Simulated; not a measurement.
The numbers below are computed, except where a source is named.
All-electron atom: the astatine ion At69+ in [Ne] 3s2 3p4 (the NIST ground configuration).

Code: a radial shooting solver on a logarithmic mesh with Libxc functionals. Model: Dirac Kohn-Sham, LB94 model potential, spin-unpolarised, spherical densities, finite nucleus; open shells fill j = l - 1/2 first; Fermi nuclear charge, rms radius 5.5391 fm.

Energy parts (hartree):
| part | energy |
|---|---|
| kinetic | 21139.3237 |
| electron-nucleus | -39671.8508 |
| Hartree | 1561.2453 |
(The LB94 potential has no energy functional, so no total or exchange-correlation energy is given.)

Orbitals (lengths in bohr, moments of r in powers of bohr; <r^-3> diverges for s and p1/2; r(max) is where P^2 peaks):
orbital  occ.  eigenvalue (hartree)       <r^4>  <r^-3>    r(max)      <r^2>  small-component weight
1s1/2       2             -3746.592   2.936e-07       -  0.009294  0.0003243                1.06e-01
2s1/2       2             -852.2044  0.00003940       -   0.05428   0.004742                2.51e-02
2p1/2       2             -830.7489  0.00002285       -   0.03938   0.003307                2.51e-02
2p3/2       4             -732.7210  0.00003789   27300   0.04737   0.004424                2.20e-02
3s1/2       2             -340.1512    0.001107       -    0.1471    0.02736                9.74e-03
3p1/2       2             -332.1760   0.0009115       -    0.1358    0.02427                9.70e-03
3p3/2       2             -306.0860    0.001270    7815    0.1500    0.02892                8.83e-03

The highest occupied level is 3p3/2 at -8329.0 eV. For comparison, the ionisation energy in NIST's Atomic Spectra Database is 8330 eV (theoretical). In exact Kohn-Sham theory the highest level is minus the ionisation energy, but local and semilocal functionals leave it too shallow, through self-interaction and a potential that decays too fast; potentials with the right tail come closer. Summed over all electrons, <r^2> = 0.1955 bohr^2, which gives a Langevin (diamagnetic) susceptibility term of -0.155 x 10^-6 cm^3/mol. The electron density at the nucleus is 3.497e+06 e/bohr^3.

Beside tabulated values, note that spin-unpolarised runs miss the spin-polarisation part of the exchange energy of open shells.

Timing: the run behind this took 0.1 s on one thread (processor not recorded).
